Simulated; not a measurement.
`CC[O][InH2]` + `C[SeH]` → `C[Se][InH2]` + `CCO` at 700 K and 1 bar (ligand exchange at the In–O bond).

Isolated molecules relaxed with PBE0-D4/def2-TZVP; ΔE leaves out vibrations. CBS: MP2 limit from def2 TZ/QZ plus the TZ coupled-cluster correction, frozen cores. def2 core potentials past Kr. For In, Se outer-core shells are correlated without core-valence functions, which leaves a few kJ/mol of doubt a bond. Scalar relativity is left out up to krypton. Each species was taken in one conformer, which may not be the lowest.

| species | CCSD(T)/CBS energy (Eh) | H − E (kJ/mol) | S (J/(mol·K)) |
| --- | --- | --- | --- |
| `CC[O][InH2]` | -345.28422 | 289.5 | 465.1 |
| `C[SeH]` | -2441.15625 | 157.6 | 325.3 |
| `C[Se][InH2]` | -2631.58862 | 195.1 | 443.3 |
| `CCO` | -154.88256 | 262.0 | 346.5 |

H − E and S are ideal-gas, rigid-rotor, harmonic terms from PBE0-D4/def2-TZVP, for one conformer and one mirror image of each species. 1 Eh = 2625.50 kJ/mol, R = 8.31446 J/(mol·K).

Q: By hand: ΔE, ΔH, ΔS and ΔG.

A: ΔE = (-2631.58862) + (-154.88256) − (-345.28422) − (-2441.15625) = -0.03071 Eh = -80.6 kJ/mol. Δ(H − E) = 195.1 + 262.0 − 289.5 − 157.6 = 10.0, so ΔH = -70.6 kJ/mol. ΔS = 443.3 + 346.5 − 465.1 − 325.3 = -0.6 J/(mol·K). ΔG = -70.6 − 700 × (-0.6)/1000 = -70.2 kJ/mol.

Q: By hand: the equilibrium constant, and the temperature at which ΔG would vanish if ΔH and ΔS stayed fixed.

A: log₁₀ K = −ΔG/(RT ln 10) = 5.2. ΔG = 0 at ΔH/ΔS = 117667 K, far beyond where these terms or the molecules hold.

The number of gas molecules stays the same, so ΔS is small and ΔH decides. A doubt of 5 kJ/mol in ΔE shifts log₁₀ K by 0.4 here. Other conformers and mirror images would add mixing entropy, several J/(mol·K) or more a flexible species. Modes under 60 cm⁻¹, often nearly free rotors, make the harmonic entropy too high. These are equilibria of isolated gas molecules and say nothing of rates. Largest T1 diagnostic: 0.016 (customary marks: 0.02 for closed shells, 0.045 for open ones).

Wall-clock times of runs on species here (6 to 11 atoms): PBE0-D4/def2-TZVP relaxation (4 runs), 9.5 s to 6.5 min each; PBE0-D4/def2-TZVP vibrational analysis (4 runs), 43 s to 7.5 min each. They ran on 2 to 4 threads of AMD EPYC (where recorded). Some hosts were shared, and the program was a development build.
